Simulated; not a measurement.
Species: U2+. Configuration: [Hg] 5f4.5 6p5.5 (fractional occupations, a model configuration).

Calculated with a radial shooting solver on a logarithmic mesh with Libxc functionals: Dirac Kohn-Sham, PBE, spin-unpolarised, spherical densities, finite nucleus; open shells fill j = l - 1/2 first; Fermi nuclear charge, rms radius 5.8571 fm.

Energy parts (eV):
total: -763658.54
kinetic: 933740.72
electron-nucleus: -1968636.37
Hartree: 284254.27
exchange-correlation: -13017.16

Orbitals (lengths in bohr, moments of r in powers of bohr; <r^-3> diverges for s and p1/2):
orbital  occ.  eigenvalue (eV)  <r^-3>      <r^2>
1s1/2       2        -115653.6       -  0.0002621
2s1/2       2        -21607.66       -   0.003861
2p1/2       2        -20858.61       -   0.002657
2p3/2       4        -17031.83   35330   0.003822
3s1/2       2        -5459.670       -    0.02497
3p1/2       2        -5113.945       -    0.02241
3p3/2       4        -4232.293    8763    0.02853
3d3/2       4        -3676.291    1559    0.02141
3d5/2       6        -3497.333    1200    0.02304
4s1/2       2        -1396.277       -     0.1158
4p1/2       2        -1239.497       -     0.1155
4p3/2       4        -1009.693    2310     0.1430
4d3/2       4        -757.7191   385.4     0.1425
4d5/2       6        -715.4346   288.7     0.1513
4f5/2       6        -384.3414   71.14     0.1453
4f7/2       8        -373.3293   66.58     0.1496
5s1/2       2        -315.5588       -     0.4999
5p1/2       2        -254.6337       -     0.5436
5p3/2       4        -200.4848   541.7     0.6750
5d3/2       4        -111.0342   74.09     0.8643
5d5/2       6        -103.0577   54.63     0.9226
6s1/2       2         -57.2096       -      2.495
6p1/2       2         -40.0386       -      3.163
6p3/2     3.5         -31.6289   80.44      4.135
7s1/2       0         -14.1066       -      14.64
6d3/2       0         -13.2811   5.583      9.176
5f5/2     4.5         -13.0687   5.136      3.061
6d5/2       0         -12.6926   4.009      9.917
5f7/2       0         -12.3275   4.606      3.310

The highest occupied level is 5f5/2 at -13.069 eV. The configuration is held as typed, so some empty levels lie below it. The electron density at the nucleus is 6.135e+06 e/bohr^3. The density falls to 0.001 e/bohr^3 at r = 3.88 bohr.

Cost: the run behind this needed 0.24 s of wall time on one thread (processor not recorded).
